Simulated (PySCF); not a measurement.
Static response to an electric field

Compound: C4H5N3O2.
Atom-mapped SMILES: `[CH3:1][O:2][C:3](=[O:4])[c:5]1[cH:6][n:7][nH:8][n:9]1` (hydrogens: H10, H11, H12 on C1; H13 on C6; H14 on N8)

Cartesian coordinates in Å at the GFN2-xTB level; atoms count from 1:
```
atom  x, y, z in Å
C1    -2.7421    0.3693   -0.2971
O2    -1.3379    0.5791   -0.3101
C3    -0.5983   -0.4320    0.1457
O4    -1.0505   -1.4736    0.5542
C5     0.8413   -0.1358    0.0969
C6     1.9043   -0.9722    0.5015
N7     3.0334   -0.3246    0.2922
N8     2.6593    0.8326   -0.2096
N9     1.3736    1.0007   -0.3483
H10   -3.0890    0.1866    0.7226
H11   -3.1879    1.2758   -0.6976
H12   -3.0018   -0.4938   -0.9144
H13    1.8694   -1.9588    0.9109
H14    3.3255    1.5461   -0.4690
```

Level: CAM-B3LYP/def2-SVPD (PySCF), static field, nuclei fixed, core orbitals frozen in the response. The polarisability tensor in these axes (au):

```
x   96.64  3.00  1.34
y    3.00 71.36 -9.92
z    1.34 -9.92 51.30
```

Diagonalise the tensor; give its mean and Δα, where Δα² is half the sum of the squared differences of the eigenvalues.

Principal values 47.11, 75.20 and 96.99 au; mean 73.10 au = 10.83 Å³ = 12.05 × 10⁻⁴⁰ C²·m²/J; Δα = 43.32 au (59 % of the mean).

What is the dipole moment, and where does it point?

(0.22, 1.84, -0.75) D, 2.00 D in size, pointing from the negative to the positive side. Measured along this direction, the outermost atoms are H13 at the negative end and H14 at the positive end.

Give the principal axes and the span of the nuclei along them.

Largest value along (0.99, 0.11, 0.00), where the nuclei span 6.52 Å; middle along (-0.10, 0.92, -0.39), 4.11 Å; least along (-0.05, 0.38, 0.92), 1.77 Å. The response follows the extents in order.

In a dilute gas of rigid molecules at 400 K, how does the orientational term μ²/3kT compare with the electronic polarisability?

In Gaussian units μ²/3kT = 24.09 Å³ against 10.83 Å³, a ratio of 2.22; the Debye molar polarisation (4π/3)N_A(α + μ²/3kT) is 88.1 cm³/mol, leaving out the vibrational part.

What are the principal values of the traceless quadrupole moment, Θ = ½Σq(3rr − r²1), about the centre of nuclear charge?

-6.37, -3.04, 9.40 D·Å. The values depend on the origin, since the dipole doesn't vanish. The electronic extent ⟨r²⟩ about the same centre is 1244 bohr², a root-mean-square distance of 2.30 Å for the 66 electrons.

Find the Langevin capture rate constant for NO+ (29.998 u) meeting this molecule (127.038 u), k = 2.342 × 10⁻⁹ cm³/s × √(α in Å³ / reduced mass in u).

The reduced mass is 24.27 u, so k = 1.56 × 10⁻⁹ cm³/s. The formula leaves out the permanent dipole, which adds to the capture rate.

The structure is a single GFN2-xTB conformer in the gas phase; no vibrational or solvent corrections.

Time and hardware: the TDDFT CAM-B3LYP/def2-SVPD run behind this (14 atoms in its input) took 43 s (wall time) on one thread of Arm Neoverse V2, with a peak memory of 1 GiB. The host was shared with other jobs.
